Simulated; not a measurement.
Reaction (ligand exchange at the Si–C bond): `C#C[Si](C)(F)Cl` + HBr → `C[Si](F)(Cl)Br` + `C#C`

Program: an electronic-structure code. Geometries: PBE0-D4/def2-TZVP. ΔE: electronic, gas phase. CCSD(T)/CBS is the MP2 limit (def2-TZVPP, def2-QZVPP) plus CCSD(T) − MP2 in def2-TZVPP, frozen cores. This one scheme is used for every species. DFT in def2-TZVPP. For Br outer-core shells are correlated without core-valence functions, which leaves a few kJ/mol of doubt a bond. Scalar relativity is left out up to krypton.

| level | ΔE (kJ/mol) |
| --- | --- |
| ωB97M-V | -58.2 |
| r2SCAN | -56.0 |
| MP2/def2-QZVPP | -58.1 |
| SCS-MP2/def2-QZVPP | -54.8 |

(1) What does CCSD(T)/CBS give? (An estimate is asked.)

Largest T1 diagnostic among the species: 0.013.

Results:

(1) Computed: -57.6 kJ/mol. The listed levels differ from it by -0.6, 1.6, -0.5, 2.8 kJ/mol.

At CCSD(T), def2-SVP lies +12.6 kJ/mol from the extrapolated value and def2-TZVPP +6.9 kJ/mol. From BLYP to BHLYP (50 % exact exchange), in def2-TZVPP and without D4, ΔE moves by −4.6 kJ/mol. Leaving LDA and LC-ωPBE aside and taking each functional with its dispersion term where it has one, the values, not all of them listed here, spread over 6.8 kJ/mol, from ωB97M-V to B97M-V.

CCSD(T)/CBS has its own doubt, a few kJ/mol and more with outer-core shells, so smaller differences from it don't rank the levels.

Wall times of runs on species here (2 to 10 atoms): LC-wPBE/def2-TZVPP single point (2 runs), 0.55 to 2.9 s each; B97M-V/def2-TZVPP single point (4 runs), 0.85 to 11 s each; PBE0-D4/def2-TZVP relaxation (4 runs), 2.4 to 34 s each; CCSD(T)/def2-TZVPP single point (4 runs), 0.89 s to 3.5 min each. They ran on 2 to 4 threads of AMD EPYC 7R13 or Arm Neoverse V1 (where recorded). Some hosts were shared, and the program was a development build.
